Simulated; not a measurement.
Program: an electronic-structure code. Geometries: PBE0-D4/def2-TZVP. ΔE: electronic, gas phase. CCSD(T)/CBS adds triple-zeta CCSD(T) − MP2 to the extrapolated MP2 energy (def2 sets, frozen cores). Functionals use def2-TZVPP. Scalar relativity is left out up to krypton. Each species was taken in one conformer, which may not be the lowest.

Consider the substitution at a C–Zn bond: `[CH3][Zn][CH2]S` + `BNCC` → `BN(C)CC` + `S[CH2][ZnH]`.

```tsv
species	PBE energy (Eh)
`[CH3][Zn][CH2]S`	-2256.88839
`BNCC`	-160.48599
`BN(C)CC`	-199.74563
`S[CH2][ZnH]`	-2217.60509
```

**Question.** Work out ΔE.

**Answer.** ΔE = (-199.74563) + (-2217.60509) − (-2256.88839) − (-160.48599) = 0.02366 Eh = +62.1 kJ/mol. CCSD(T)/CBS gives +60.4 kJ/mol.

Largest T1 diagnostic among the species: 0.014.

The D4 term adds −7.3 kJ/mol with B3LYP and −3.8 kJ/mol with PBE0; it sums over pairs of atoms, weighted by their polarisabilities, and B3LYP, whose exchange is more repulsive, gets the larger term.

B3LYP here is the variant with VWN-RPA as its local correlation; programs differ in this.

Wall-clock times of runs on species here (7 to 15 atoms): PBE0-D4/def2-TZVPP single point (4 runs), 3.2 to 10 s each; CCSD(T)/def2-TZVPP single point (2 runs), 2.4 to 14 min each. They ran on 2 to 4 threads of various AMD EPYC, Arm Neoverse and Intel Xeon processors (where recorded). Some hosts were shared, and the program was a development build.
